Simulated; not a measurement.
Problem. The hassium ion Hs+, configuration [Rn] 5f14 6d5 7s2 (the NIST ground configuration). All-electron calculation, Dirac Kohn-Sham, PBEsol, spin-unpolarised, spherical densities, finite nucleus; open shells are shared between the two j in proportion to 2j + 1; Fermi nuclear charge, rms radius 5.97 fm (estimated from 0.836 A^(1/3) + 0.57 fm). Program: a radial shooting solver on a logarithmic mesh with Libxc functionals. Some entries of the table are withheld. Estimate them.

orbital  occ.  eigenvalue (eV)  <r^2> (bohr^2)  <r> (bohr)
1s1/2       2        -173430.1       0.0001602     0.01052
2s1/2       2        -34622.02        0.002290     0.04320
2p1/2       2        -33676.24        0.001498     0.03387
2p3/2       4        -24848.92        0.002647     0.04655
3s1/2       2        -9180.213         0.01504      0.1139
3p1/2       2        -8722.461         0.01320      0.1056
3p3/2       4        -6606.445         0.01917      0.1282
3d3/2       4        -5886.951         0.01409      0.1095
3d5/2       6        -5508.743         0.01562      0.1158
4s1/2       2              (1)             (2)      0.2447
4p1/2       2        -2346.315         0.06610      0.2405
4p3/2       4        -1752.492         0.09059      0.2823
4d3/2       4        -1406.713         0.08661      0.2742
4d5/2       6        -1307.127         0.09373      0.2856
4f5/2       6              (3)         0.08151      0.2655
4f7/2       8              (4)         0.08468      0.2709
5s1/2       2        -643.1848          0.2668      0.4881
5p1/2       2        -546.6816          0.2789      0.4979
5p3/2       4        -381.7943          0.3809      0.5824
5d3/2       4        -240.9410          0.4396      0.6225
5d5/2       6        -217.1494          0.4779      0.6491
6s1/2       2        -113.7910           1.178       1.028
6p1/2       2         -81.2973           1.384       1.111
5f5/2       6         -54.7761          0.7392      0.7930
6p3/2       4         -50.6352           2.072       1.358
5f7/2       8         -50.2805          0.7792      0.8137
7s1/2       2         -15.7431           7.588       2.601
6d3/2       2         -15.5228           4.090       1.879
6d5/2       3         -13.3773           4.730       2.018

Solution. 
(1) 4s1/2 eigenvalue (eV): -2567.301
(2) 4s1/2 <r^2> (bohr^2): 0.06785
(3) 4f5/2 eigenvalue (eV): -852.1300
(4) 4f7/2 eigenvalue (eV): -823.2952

The calculation behind this took 0.16 s on one thread (processor not recorded).
